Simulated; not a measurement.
The numbers below are computed, except where a source is named.
Bh I, configuration [Rn] 5f13 6d5 7p3 (not the ground configuration).

Level of theory: Dirac Kohn-Sham, PBE, spin-unpolarised, spherical densities, point nucleus; open shells fill j = l - 1/2 first (a radial shooting solver on a logarithmic mesh with Libxc functionals).

Energy parts (hartree):
total: -41883.6514
kinetic: 57885.9188
electron-nucleus: -114233.6699
Hartree: 15105.7863
exchange-correlation: -641.6867

Orbitals (lengths in bohr, moments of r in powers of bohr):
| orbital | occ. | eigenvalue (hartree) | <1/r> | <r^2> | small-component weight |
|---|---|---|---|---|---|
| 1s1/2 | 2 | -6253.936 | 169.7 | 0.0001634 | 1.85e-01 |
| 2s1/2 | 2 | -1243.263 | 44.62 | 0.002346 | 4.51e-02 |
| 2p1/2 | 2 | -1202.786 | 44.30 | 0.001551 | 4.52e-02 |
| 2p3/2 | 4 | -893.3439 | 27.21 | 0.002705 | 3.52e-02 |
| 3s1/2 | 2 | -328.7166 | 15.74 | 0.01541 | 1.58e-02 |
| 3p1/2 | 2 | -310.6849 | 15.57 | 0.01362 | 1.57e-02 |
| 3p3/2 | 4 | -236.6151 | 11.02 | 0.01962 | 1.27e-02 |
| 3d3/2 | 4 | -210.5618 | 10.92 | 0.01444 | 1.26e-02 |
| 3d5/2 | 6 | -197.2546 | 10.19 | 0.01597 | 1.20e-02 |
| 4s1/2 | 2 | -91.52450 | 6.704 | 0.06965 | 6.04e-03 |
| 4p1/2 | 2 | -83.13251 | 6.564 | 0.06828 | 5.93e-03 |
| 4p3/2 | 4 | -62.42240 | 5.014 | 0.09295 | 4.79e-03 |
| 4d3/2 | 4 | -49.93479 | 4.845 | 0.08906 | 4.56e-03 |
| 4d5/2 | 6 | -46.44969 | 4.584 | 0.09624 | 4.32e-03 |
| 4f5/2 | 6 | -30.01934 | 4.362 | 0.08406 | 3.97e-03 |
| 4f7/2 | 8 | -29.01464 | 4.265 | 0.08727 | 3.86e-03 |
| 5s1/2 | 2 | -22.77764 | 3.071 | 0.2751 | 2.21e-03 |
| 5p1/2 | 2 | -19.19504 | 2.948 | 0.2895 | 2.10e-03 |
| 5p3/2 | 4 | -13.49229 | 2.349 | 0.3924 | 1.64e-03 |
| 5d3/2 | 4 | -8.43233 | 2.140 | 0.4542 | 1.41e-03 |
| 5d5/2 | 6 | -7.60669 | 2.033 | 0.4927 | 1.32e-03 |
| 6s1/2 | 2 | -3.92314 | 1.328 | 1.213 | 6.08e-04 |
| 6p1/2 | 2 | -2.73456 | 1.207 | 1.434 | 5.14e-04 |
| 5f5/2 | 6 | -1.78849 | 1.617 | 0.7681 | 8.77e-04 |
| 6p3/2 | 4 | -1.66780 | 0.9498 | 2.116 | 3.50e-04 |
| 5f7/2 | 7 | -1.63385 | 1.574 | 0.8085 | 8.40e-04 |
| 6d3/2 | 4 | -0.39897 | 0.6808 | 4.179 | 1.80e-04 |
| 6d5/2 | 1 | -0.32243 | 0.6315 | 4.851 | 1.56e-04 |
| 7p1/2 | 2 | -0.17871 | 0.3766 | 12.95 | 5.45e-05 |
| 7p3/2 | 1 | -0.09404 | 0.2844 | 22.20 | 3.06e-05 |

The highest occupied level is 7p3/2 at -2.559 eV. The density falls to 0.001 e/bohr^3 at r = 5.25 bohr.

Timing: the run behind this took 0.52 s of wall time on one thread (processor not recorded).
